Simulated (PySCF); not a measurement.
**Spinor energies of Db⁷⁰⁺ (dubnium, charge +70)**

Start: [Ar] 3d10 4s2 4p5; 4p1/2 filled at m_j = -1/2, +1/2; 4p3/2 filled at m_j = -1/2, +1/2, +3/2. Calculated with PySCF 2.14 in an even-tempered Gaussian basis (15 s from 14 bohr⁻², ratio 2.8; 14 p from 19 bohr⁻², ratio 2.8; 9 d from 33 bohr⁻², ratio 2.8; 4 f from 79 bohr⁻², ratio 3): generalised Hartree-Fock with the X2C-1e Hamiltonian and a Gaussian nucleus; spin-orbit coupling (SO) screened by Boettger's factors.

```csv
spinor shell,electrons,"ε, screened SO (eV)",weight of nominal j (screened SO),"rms radius, screened SO (bohr)"
1s1/2,2,-166363.1,1.000,0.0123
2s1/2,2,-36692.0,1.000,0.0499
2p1/2,2,-35696.7,1.000,0.0412
2p3/2,4,-28122.9,1.000,0.0525
3s1/2,2,-12925.9,1.000,0.127
3p1/2,2,-12485.4,1.000,0.120
3p3/2,4,-10592.8,1.000,0.140
3d3/2,4,-9954.1,1.000,0.120
3d5/2,6,-9599.8,1.000,0.125
4s1/2,2,-6164.9,1.000,0.265
4p1/2,2,-5981.5,1.000,0.256
4p3/2,3,-5345.0,1.000,0.280
```

```csv
quantity,screened SO
E (hartree),-35196.50019
M_J,3/2
⟨J²⟩,3.750
⟨L²⟩,2.346
⟨S²⟩,1.097
```

Each row is a mean over spinors that exchange with the open shell spreads, by up to 19.870 eV (4s1/2).

Breit and QED terms are absent; they matter most for the inner s and p1/2 levels.

Densities and radii are taken from the X2C orbitals without a picture-change correction, which distorts them close to the nucleus.
